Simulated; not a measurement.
Reaction (ligand exchange at a B–N bond): `BN=CC` + CH₃SH → `BSC` + `CC=N`

Computed with an electronic-structure code on PBE0-D4/def2-TZVP structures; ΔE is electronic, products minus reactants. CCSD(T)/CBS adds triple-zeta CCSD(T) − MP2 to the extrapolated MP2 energy (def2 sets, frozen cores). This one scheme is used for every species. DFT in def2-TZVPP. B3LYP here is the variant with VWN-RPA as its local correlation; programs differ in this. One conformer a species, not always the lowest.

```
         level  ΔE (kJ/mol)
        PBE-D4         22.1
       BLYP-D4         27.4
       PBE0-D4         18.1
      B3LYP-D4         24.8
          BLYP         29.4
         B3LYP         26.2
MP2/def2-QZVPP         10.7
 MP2/CBS(def2)         10.7
```

Q: What does CCSD(T)/CBS give? (Estimate.)

A: the program gave: +11.0 kJ/mol. The listed levels differ from it by 11.1, 16.4, 7.1, 13.8, 18.4, 15.2, -0.3, -0.3 kJ/mol.

Largest T1 diagnostic among the species: 0.015.

Leaving LDA and LC-ωPBE aside and taking each functional with its dispersion term where it has one, the values, not all of them listed here, spread over 15.1 kJ/mol, from PBE-QIDH to BLYP-D4. LDA lies +10.5 kJ/mol from PBE without D4. From BLYP to BHLYP (50 % exact exchange), in def2-TZVPP and without D4, ΔE moves by −7.7 kJ/mol.

CCSD(T)/CBS has its own doubt, a few kJ/mol and more with outer-core shells, so smaller differences from it don't rank the levels.

Wall-clock times of runs on species here (6 to 10 atoms): BLYP-D4/def2-TZVPP single point (4 runs), 0.3 to 1.8 s each; PBE0-D4/def2-TZVP vibrational analysis (4 runs), 7.5 s to 1.7 min each. They ran on 2 to 4 threads of Arm Neoverse V2 or Intel Xeon 6975P-C (where recorded). Some hosts were shared, and the program was a development build.
